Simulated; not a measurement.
Reactions of BGaH₆Si, SMILES `[SiH3][BH][GaH2]`.

Computed with an electronic-structure code on PBE0-D4/def2-TZVP structures; ΔE is electronic, products minus reactants. CBS: MP2 limit from def2 TZ/QZ plus the TZ coupled-cluster correction, frozen cores. This one scheme is used for every species, atoms too. DFT in def2-TZVPP. Open shells (•) are unrestricted, without spin–orbit coupling. Spin–orbit coupling would lower the free atoms: a little for B, Si; clearly for Ga. def2 core potentials past Kr. Bonds to Br, Cd, Ga are less sure, by a few kJ/mol each and by 10 to 20 or more in all where they break to atoms, as the def2 sets lack core-valence functions. Scalar relativity is left out up to krypton. One conformer a species, not always the lowest.

| reaction | MP2/CBS(def2) (kJ/mol) | PBE0-D4 (kJ/mol) | CCSD(T)/CBS(def2) (kJ/mol) |
| --- | --- | --- | --- |
| `[SiH3][BH][GaH2]` + `OCF` → `FCOB[SiH3]` + `[GaH3]` | -126 | -120 | -123 |
| `[SiH3][BH][GaH2]` → B• + Ga• + 6 H• + Si• | 2380 | 2385 | 2406 |
| `[SiH3][BH][GaH2]` + `[OH][Al]([Cl])[Br]` → `[SiH3][O][Al]([Cl])[Br]` + `[BH2][GaH2]` | -119 | -96 | -112 |
| `[SiH3][BH][GaH2]` + `CN[SiH3]` → `CN([SiH3])B[SiH3]` + `[GaH3]` | -149 | -142 | -142 |
| `[SiH3][BH][GaH2]` + H₂ → `[BH2][GaH2]` + SiH₄ | -25 | -19 | -25 |
| `[SiH3][BH][GaH2]` + `O[SiH3]` → `[SiH3]BO[SiH3]` + `[GaH3]` | -133 | -129 | -129 |
| `[SiH3][BH][GaH2]` + CH₄ → `C[BH][GaH2]` + SiH₄ | -8 | -1 | -3 |
| `[SiH3][BH][GaH2]` + `[OH][Cd][Cl]` → `[SiH3][O][Cd][Cl]` + `[BH2][GaH2]` | -117 | -95 | -109 |
| `[SiH3][BH][GaH2]` → `[BH2][GaH2]` + `[SiH2]` | 245 | 250 | 231 |
| `[SiH3][BH][GaH2]` + HCl → `[SiH3]BCl` + `[GaH3]` | -97 | -92 | -90 |

Largest T1 diagnostic: 0.015, for `[OH][Cd][Cl]`.

Wall-clock times of runs on species here (2 to 15 atoms): PBE0-D4/def2-TZVPP single point (20 runs), 0.05 to 6 s each; PBE0-D4/def2-TZVP vibrational analysis (19 runs), 0.15 s to 3.1 min each. They ran on 2 to 4 threads of various AMD EPYC and Arm Neoverse processors (where recorded). Some hosts were shared with other jobs. The program was a development build.
